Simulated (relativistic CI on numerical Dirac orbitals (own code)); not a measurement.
Forbidden transitions in Cf²³⁺

Computed by Dirac-Coulomb-Breit CI, KLI orbitals optimised for each configuration, model QED (radiative potential, 1s self-energy scaled to tabulated hydrogen-like ionisation energies), unscaled Slater integrals (own radial code, finite nucleus).

Configuration list (outside the closed core [Kr] 4d10): 4f¹⁴5s²5p⁶5d⁷, 4f¹⁴5s²5p⁶5d⁶5f, 4f¹⁴5s²5p⁵5d⁸, 4f¹⁴5s²5p⁶5d⁶6s, 4f¹⁴5s²5p⁶5d⁶5g, 4f¹⁴5s5p⁶5d⁸, 4f¹⁴5s²5p⁵5d⁷5f, 4f¹⁴5s²5p⁶5d⁶6p, 4f¹⁴5s²5p⁶5d⁵5f6s, 4f¹⁴5s²5p⁶5d⁵6s6p, 4f¹⁴5s²5p⁵5d⁷5g, 4f¹⁴5s²5p⁶5d⁶6d, 4f¹⁴5s5p⁶5d⁷5f, 4f¹⁴5s²5p⁵5d⁷6s, 4f¹⁴5s²5p⁶5d⁶7s, 4f¹⁴5s²5p⁶5d⁶6f, 4f¹⁴5s²5p⁶5d⁶7p, 4f¹⁴5s²5p⁶5d⁶8s, 4f¹⁴5s²5p⁶5d⁶7f, 4f¹³5s²5p⁶5d⁸, 4f¹⁴5p⁶5d⁸6p, 4f¹⁴5s²5p⁶5d⁵6s², 4f¹⁴5s²5p⁶5d⁴5f6s², 4f¹⁴5s²5p⁶5d⁴5g6s², 4f¹⁴5s²5p⁵5d⁵5f6s², 4f¹⁴5p⁶5d⁹, 4f¹⁴5p⁵5d¹⁰, 4f¹⁴5p⁵5d⁹5f, 4f¹⁴5p⁶5d⁸6s, 4f¹⁴5p⁵5d⁹6s, 4f¹⁴5p⁵5d⁸5f6s. Double excitations out of closed p, d and f shells are left out; levels of such configurations are missing from the list, as are those of other unlisted configurations, and high levels can miss mixing partners. These lack a partner that the ground configuration has and come out too high: 4f¹⁴5s²5p⁵5d⁷5g, 4f¹³5s²5p⁶5d⁸.

| λ vac (nm) | Lower | Upper | Type | A (s⁻¹) | log gf |
| --- | --- | --- | --- | --- | --- |
| 7.8736 | 4f¹⁴5s²5p⁶5d⁷ ⁴F9/2 [1] | 4f¹⁴5s²5p⁶5d⁶6s ⁴G11/2 [92] | E2 | 8.34e+06 | -4.03 |
| 7.8975 | 4f¹⁴5s²5p⁶5d⁷ ⁴F9/2 [1] | 4f¹⁴5s²5p⁶5d⁶6s ⁴D7/2 [87] | E2 | 9.58e+06 | -4.14 |
| 7.9196 | 4f¹⁴5s²5p⁶5d⁷ ⁴F9/2 [1] | 4f¹⁴5s²5p⁶5d⁶6s ⁴D5/2 [84] | E2 | 1.13e+07 | -4.19 |
| 7.9881 | 4f¹⁴5s²5p⁶5d⁷ ⁴F9/2 [1] | 4f¹⁴5s²5p⁶5d⁶6s ⁶D9/2 [76] | E2 | 7.53e+06 | -4.14 |
| 8.0373 | 4f¹⁴5s²5p⁶5d⁷ ⁴F9/2 [1] | 4f¹⁴5s²5p⁶5d⁶6s ⁶D7/2 [69] | E2 | 2.41e+06 | -4.73 |
| 8.1009 | 4f¹⁴5s²5p⁶5d⁷ ²P3/2 [2] | 4f¹⁴5s²5p⁶5d⁶6s ⁶D3/2 [81] | E2 | 6.17e+06 | -4.61 |
| 8.1683 | 4f¹⁴5s²5p⁶5d⁷ ²D5/2 [3] | 4f¹⁴5s²5p⁶5d⁶6s ⁴D1/2 [88] | E2 | 7.40e+06 | -4.83 |
| 8.6353 | 4f¹⁴5s²5p⁶5d⁷ ⁴F9/2 [1] | 4f¹⁴5s²5p⁶5d⁶6s ⁴P5/2 [36] | E2 | 1.17e+07 | -4.11 |
| 8.6559 | 4f¹⁴5s²5p⁶5d⁷ ⁴F9/2 [1] | 4f¹⁴5s²5p⁶5d⁶6s ²F7/2 [35] | E2 | 1.94e+07 | -3.76 |
| 8.6633 | 4f¹⁴5s²5p⁶5d⁷ ⁴F7/2 [4] | 4f¹⁴5s²5p⁶5d⁶6s ⁴G11/2 [92] | E2 | 1.40e+06 | -4.72 |
| 8.6654 | 4f¹⁴5s²5p⁶5d⁷ ²D5/2 [3] | 4f¹⁴5s²5p⁶5d⁶6s ⁴P1/2 [48] | E2 | 1.95e+07 | -4.36 |
| 8.6922 | 4f¹⁴5s²5p⁶5d⁷ ⁴F7/2 [4] | 4f¹⁴5s²5p⁶5d⁶6s ⁴D7/2 [87] | E2 | 1.23e+07 | -3.95 |
| 8.7190 | 4f¹⁴5s²5p⁶5d⁷ ⁴F7/2 [4] | 4f¹⁴5s²5p⁶5d⁶6s ⁴D5/2 [84] | E2 | 1.13e+07 | -4.11 |
| 8.7364 | 4f¹⁴5s²5p⁶5d⁷ ⁴F7/2 [4] | 4f¹⁴5s²5p⁶5d⁶6s ⁶D3/2 [81] | E2 | 9.13e+06 | -4.38 |
| 8.7572 | 4f¹⁴5s²5p⁶5d⁷ ²P3/2 [2] | 4f¹⁴5s²5p⁶5d⁶6s ²P3/2 [39] | E2 | 1.80e+07 | -4.08 |
| 8.7807 | 4f¹⁴5s²5p⁶5d⁷ ²H9/2 [5] | 4f¹⁴5s²5p⁶5d⁶6s ⁴G11/2 [92] | E2 | 4.38e+06 | -4.22 |
| 8.7811 | 4f¹⁴5s²5p⁶5d⁷ ⁴F9/2 [1] | 4f¹⁴5s²5p⁶5d⁶6s ⁴F9/2 [29] | E2 | 8.61e+06 | -4.00 |
| 8.8021 | 4f¹⁴5s²5p⁶5d⁷ ⁴F7/2 [4] | 4f¹⁴5s²5p⁶5d⁶6s ⁶D9/2 [76] | E2 | 2.36e+06 | -4.56 |
| 8.8104 | 4f¹⁴5s²5p⁶5d⁷ ²H9/2 [5] | 4f¹⁴5s²5p⁶5d⁶6s ⁴D7/2 [87] | E2 | 4.77e+06 | -4.35 |
| 8.8334 | 4f¹⁴5s²5p⁶5d⁷ ²P3/2 [2] | 4f¹⁴5s²5p⁶5d⁶6s ⁴P5/2 [36] | E2 | 1.70e+06 | -4.92 |
| 8.8437 | 4f¹⁴5s²5p⁶5d⁷ ⁴P3/2 [6] | 4f¹⁴5s²5p⁶5d⁶6s ⁴D1/2 [88] | E2 | 1.70e+07 | -4.40 |
| 8.8497 | 4f¹⁴5s²5p⁶5d⁷ ⁴P3/2 [6] | 4f¹⁴5s²5p⁶5d⁶6s ⁴D7/2 [87] | E2 | 5.82e+06 | -4.26 |
| 8.8550 | 4f¹⁴5s²5p⁶5d⁷ ²P3/2 [2] | 4f¹⁴5s²5p⁶5d⁶6s ²F7/2 [35] | E2 | 3.82e+06 | -4.44 |
| 8.8698 | 4f¹⁴5s²5p⁶5d⁷ ⁴P5/2 [7] | 4f¹⁴5s²5p⁶5d⁶6s ⁴D7/2 [87] | E2 | 3.05e+06 | -4.54 |
| 8.8775 | 4f¹⁴5s²5p⁶5d⁷ ⁴P3/2 [6] | 4f¹⁴5s²5p⁶5d⁶6s ⁴D5/2 [84] | E2 | 2.55e+06 | -4.74 |
| 8.8879 | 4f¹⁴5s²5p⁶5d⁷ ²D5/2 [3] | 4f¹⁴5s²5p⁶5d⁶6s ²P3/2 [39] | E2 | 9.09e+06 | -4.37 |
| 8.8977 | 4f¹⁴5s²5p⁶5d⁷ ⁴P5/2 [7] | 4f¹⁴5s²5p⁶5d⁶6s ⁴D5/2 [84] | E2 | 7.02e+06 | -4.30 |
| 8.9233 | 4f¹⁴5s²5p⁶5d⁷ ²H9/2 [5] | 4f¹⁴5s²5p⁶5d⁶6s ⁶D9/2 [76] | E2 | 1.72e+06 | -4.69 |
| 8.9886 | 4f¹⁴5s²5p⁶5d⁷ ²D5/2 [3] | 4f¹⁴5s²5p⁶5d⁶6s ²F7/2 [35] | E2 | 8.59e+06 | -4.08 |
| 9.0466 | 4f¹⁴5s²5p⁶5d⁷ ⁴P5/2 [7] | 4f¹⁴5s²5p⁶5d⁶6s ⁶D7/2 [69] | E2 | 1.93e+06 | -4.72 |

Terms are leading LS components. Brackets give the number of a level in order of energy, since labels repeat. The list gives strong lines, with weight on those to low levels, among the lowest 400 of 11047 levels, so that lines to higher ones, which can be the strongest, are missing. Levels whose partners in the same complex of configurations lie outside the list can be far off, and so can their lines. Rates are taken at the computed energies, electric ones in the length gauge.

At this charge energies of transitions that change n are usually good to better than 1 %, and those within a shell (Δn = 0) to a few per cent. Terms inside the open d or f shell come out 10 to 20 % too wide with unscaled integrals.

LS names give the leading component of a level, which can be under half, so a name can repeat, a term be missing and a line seem to break the LS rules.

Cost: the run behind this took 16 s on one thread of Arm Neoverse V1. The host was shared, so the time is rough.
